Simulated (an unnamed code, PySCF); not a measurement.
Gas-phase reaction (SMILES): C=CC(F)(F)F [3,3,3-trifluoroprop-1-ene] + 4 C (CH4) -> C=C (C2H4) [ethene] + CC (C2H6) [ethane] + 3 CF (CH3F); bond separation energy.

Geometries: B3LYP-D3(BJ)/def2-TZVP minima from the unnamed code, one conformer each, not searched for the lowest. Correlated levels leave the core frozen unless marked. Spin-orbit coupling is left out. Non-relativistic. CBS marks a two-point X^-3 extrapolation of the correlation energy; Hartree-Fock from the larger set. [CCSD(T)-MP2]/basis is that difference in the basis named. Thermal terms are rigid-rotor harmonic-oscillator values from B3LYP-D3(BJ) frequencies (unnamed code or PySCF) at 298.15 K and 1 atm. 1 Eh = 627.5095 kcal/mol.

| species | E, RI-MP2/CBS(cc-pVTZ,cc-pVQZ)+[CCSD(T)-MP2]/cc-pVTZ (unnamed code) (Eh) | E, B3LYP-D3(BJ)/def2-TZVPD (unnamed code + dftd3) (Eh) | H - E (Eh) |
|---|---|---|---|
| C=CC(F)(F)F | -415.31081 | -415.83166 | 0.06367 |
| C (CH4) | -40.46125 | -40.53958 | 0.04840 |
| C=C (C2H4) | -78.47961 | -78.62799 | 0.05494 |
| CC (C2H6) | -79.71807 | -79.86964 | 0.07887 |
| CF (CH3F) | -139.63110 | -139.81090 | 0.04297 |

Q: Work out ΔE and ΔH at 298.15 K at the first level, then ΔH at the second.

A: 
1. ΔE = [(-78.47961) + (-79.71807) + 3×(-139.63110)] - [(-415.31081) + 4×(-40.46125)] = 0.06483 Eh = 40.7 kcal/mol at RI-MP2/CBS(cc-pVTZ,cc-pVQZ)+[CCSD(T)-MP2]/cc-pVTZ.
2. The terms H - E add up to 0.00545 Eh, so ΔH = (0.06483 + (0.00545))×627.5095 = 44.1 kcal/mol.
3. At B3LYP-D3(BJ)/def2-TZVPD the same steps give ΔE = 37.4 and ΔH = 40.9 kcal/mol, a shift of -3.2 from the first level.
4. Tabulated enthalpies of formation (C=CC(F)(F)F -146.8 kcal/mol, CRC Handbook; C (CH4) -17.8 kcal/mol, ATcT 1.112; C=C (C2H4) 12.6 kcal/mol, ATcT 1.112; CC (C2H6) -20.0 kcal/mol, ATcT 1.112; CF (CH3F) -56.5 kcal/mol, ATcT 1.112) give ΔH = 41.1, so the two levels differ from the tables by +3.0 and -0.2 kcal/mol; the tables hold anharmonic motion, scalar relativity, and any other conformers, which both levels lack, and core correlation, which the frozen-core level lacks. The CRC value for C=CC(F)(F)F is older and not checked against later work. It may itself be off by a few kcal/mol, so these differences don't show which level is the more accurate.
